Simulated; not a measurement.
Results of a calculation; reference values are marked as such.
Species: Db4+. Configuration: [Xe] 4f14 5d10 5f14 6s1.75 6p6 6d1 7s0.25 (fractional occupations, a model configuration). Code: a radial shooting solver on a logarithmic mesh with Libxc functionals. Model: scalar-relativistic Kohn-Sham, LDA (Slater exchange, Perdew-Wang correlation), spin-unpolarised, spherical densities, finite nucleus; Fermi nuclear charge, rms radius 5.96 fm (estimated from 0.836 A^(1/3) + 0.57 fm).

Unscreened Slater integrals over Kohn-Sham orbitals (hartree). Empty in this configuration: 7p.

integral      value
F0(7s,7s)   0.36271
F0(7s,6d)   0.39944
G2(7s,6d)   0.14567
F0(7s,5f)   0.45622
G3(7s,5f)  0.026770
F0(7s,6p)   0.43138
G1(7s,6p)  0.055323
F0(7s,7p)   0.31765
G1(7s,7p)   0.17659
F0(6d,6d)   0.46699
F2(6d,6d)   0.25374
F4(6d,6d)   0.17119
F0(6d,5f)   0.57475
F2(6d,5f)   0.17962
F4(6d,5f)  0.092015
G1(6d,5f)  0.077135
G3(6d,5f)  0.064190
G5(6d,5f)  0.050265
F0(6d,6p)   0.53216
F2(6d,6p)   0.26293
G1(6d,6p)   0.29312
G3(6d,6p)   0.18522
F0(6d,7p)   0.33790
F2(6d,7p)   0.14003
G1(6d,7p)  0.070864
G3(6d,7p)  0.058771
F0(5f,5f)    1.0196
F2(5f,5f)   0.51219
F4(5f,5f)   0.33756
F6(5f,5f)   0.24917
F0(5f,6p)   0.75594
F2(5f,6p)   0.31651
G2(5f,6p)   0.17840
G4(5f,6p)   0.13654
F0(5f,7p)   0.37415
F2(5f,7p)  0.071594
G2(5f,7p)  0.019295
G4(5f,7p)  0.017542
F0(6p,6p)   0.65304
F2(6p,6p)   0.35894
F0(6p,7p)   0.35727
F2(6p,7p)   0.10617
G0(6p,7p)  0.019705
G2(6p,7p)  0.028273
F0(7p,7p)   0.28993
F2(7p,7p)   0.16095

Derived for the open shells (J is the average intra-shell exchange parameter used in DFT+U). 6d: Racah B = F2/49 - 5 F4/441 = 0.003237 hartree, C = 35 F4/441 = 0.01359 hartree, C/B = 4.20, F4/F2 = 0.675, J = (F2 + F4)/14 = 0.03035 hartree.

Time and hardware: the calculation behind this needed 0.27 s of wall time on one thread of Arm Neoverse N1. The host was shared with other jobs, which can slow a run.
